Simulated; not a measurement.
Reactions of `BO[SiH2]C#C`.

Calculated with an electronic-structure code (gas phase, PBE0-D4/def2-TZVP geometries, no zero-point term in ΔE). CCSD(T)/CBS adds triple-zeta CCSD(T) − MP2 to the extrapolated MP2 energy (def2 sets, frozen cores). This one scheme is used for every species. For Br, Ge, Se outer-core shells are correlated without core-valence functions, which leaves a few kJ/mol of doubt a bond. Scalar relativity is left out up to krypton. One conformer a species, not always the lowest.

Problem. Order these by ΔE at CCSD(T)/CBS, lowest first. (An estimate is asked.)
A. `BO[SiH2]C#C` + `OB(F)Br` → `BO[SiH2]Br` + `C#CB(O)F`
B. `BO[SiH2]C#C` + `OC[CH2][GeH3]` → `C#C[SiH2][GeH3]` + `BOCCO`
C. `BO[SiH2]C#C` + `B[Se]C` → `BO[SiH2]B` + `C#C[Se]C`
D. `BO[SiH2]C#C` + `N=C=N` → `BN=C=N` + `C#C[SiH2]O`
E. `BO[SiH2]C#C` + `COCF` → `BO[SiH2]C` + `C#COCF`
F. `BO[SiH2]C#C` + `[OH][AlH][AlH2]` → `C#C[SiH2][AlH2]` + `B[O][AlH][OH]`
G. `BO[SiH2]C#C` + `OCB(F)S` → `C#C[SiH2]CO` + `BOB(F)S`

Solution. F (-13.2 kcal/mol), A (-7.6 kcal/mol), G (-0.4 kcal/mol), D (+5.2 kcal/mol), E (+14.8 kcal/mol), B (+32.6 kcal/mol), C (+47.3 kcal/mol).

Largest T1 diagnostic: 0.017, for `N=C=N`.

Wall-clock times of runs on species here (5 to 12 atoms): PBE0-D4/def2-TZVP relaxation (22 runs), 9 s to 2.5 min each; PBE0-D4/def2-TZVP vibrational analysis (20 runs), 10 s to 4.1 min each. They ran on 2 to 4 threads of various AMD EPYC, Arm Neoverse and Intel Xeon processors (where recorded). Some hosts were shared with other jobs. The program was a development build.
